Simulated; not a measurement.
Reaction (substitution at a C–N bond): `CNCS[SiH3]` + NH₃ → `NCS[SiH3]` + CH₃NH₂

Computed with an electronic-structure code on PBE0-D4/def2-TZVP structures; ΔE is electronic, products minus reactants. CCSD(T)/CBS adds triple-zeta CCSD(T) − MP2 to the extrapolated MP2 energy (def2 sets, frozen cores). This one scheme is used for every species. DFT in def2-TZVPP. One conformer a species, not always the lowest.

| level | ΔE (kcal/mol) |
| --- | --- |
| PBE | 6.7 |
| r2SCAN | 7.6 |
| MP2/def2-TZVPP | 7.6 |
| MP2/CBS(def2) | 7.6 |

Question: What does CCSD(T)/CBS give? (An estimate is asked.)

Answer: Computed: +6.9 kcal/mol. The listed levels differ from it by -0.2, 0.7, 0.7, 0.7 kcal/mol.

Largest T1 diagnostic among the species: 0.011.

The D4 term adds +1.4 kcal/mol with B3LYP and +0.8 kcal/mol with PBE0; it sums over pairs of atoms, weighted by their polarisabilities, and B3LYP, whose exchange is more repulsive, gets the larger term. In def2-TZVPP, CCSD(T) changes the Hartree–Fock value by +2.8 kcal/mol (the triples alone add +0.7 kcal/mol) and MP2 changes it by +3.5 kcal/mol.

B3LYP here is the variant with VWN-RPA as its local correlation; programs differ in this.

CCSD(T)/CBS has its own doubt, a few kJ/mol and more with outer-core shells, so smaller differences from it don't rank the levels.

Wall-clock times of runs on species here (4 to 14 atoms): PBE0-D4/def2-TZVPP single point (4 runs), 0.46 to 3 s each; CCSD(T)/def2-TZVPP single point (4 runs), 1.6 s to 7.1 min each. They ran on 2 to 4 threads of various AMD EPYC and Intel Xeon processors (where recorded). Some hosts were shared, and the program was a development build.
